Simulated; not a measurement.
P2+, configuration [He] 2s2 2p4 3s2 3p3 (not the ground configuration).

Calculated with a radial shooting solver on a logarithmic mesh with Libxc functionals: non-relativistic Kohn-Sham, r2SCAN, spin-polarised, spherical densities, point nucleus; open shells are filled with parallel spins first; meta-GGA in the generalised Kohn-Sham scheme.

Energy parts (eV):
total: -8974.192
kinetic: 8963.869
electron-nucleus: -20736.222
Hartree: 3366.275
exchange-correlation: -568.115

Orbitals (lengths in bohr, moments of r in powers of bohr; r(max) is where P^2 peaks):
| orbital | occ. | eigenvalue (eV) | <r^2> | r(max) |
|---|---|---|---|---|
| 1s up | 1 | -2184.966 | 0.01454 | 0.06807 |
| 1s down | 1 | -2178.545 | 0.01444 | 0.06799 |
| 2s up | 1 | -246.2694 | 0.2878 | 0.4069 |
| 2s down | 1 | -235.8121 | 0.2942 | 0.4105 |
| 2p up | 3 | -200.1604 | 0.2469 | 0.3380 |
| 2p down | 1 | -187.2480 | 0.2572 | 0.3438 |
| 3s up | 1 | -44.3599 | 2.701 | 1.346 |
| 3s down | 1 | -38.4129 | 2.887 | 1.372 |
| 3p up | 3 | -32.8773 | 3.143 | 1.415 |
| 3p down | 0 | -27.2043 | 3.461 | 1.463 |
| 3d up | 0 | -16.1915 | 4.406 | 1.519 |
| 3d down | 0 | -11.5372 | 4.917 | 1.630 |

The highest occupied level is 3p up at -32.877 eV. Summed over all electrons, <r^2> = 16.63 bohr^2, which gives a Langevin (diamagnetic) susceptibility term of -13.2 x 10^-6 cm^3/mol.

Time and hardware: the run behind this took 0.14 s of wall time on one thread (processor not recorded).
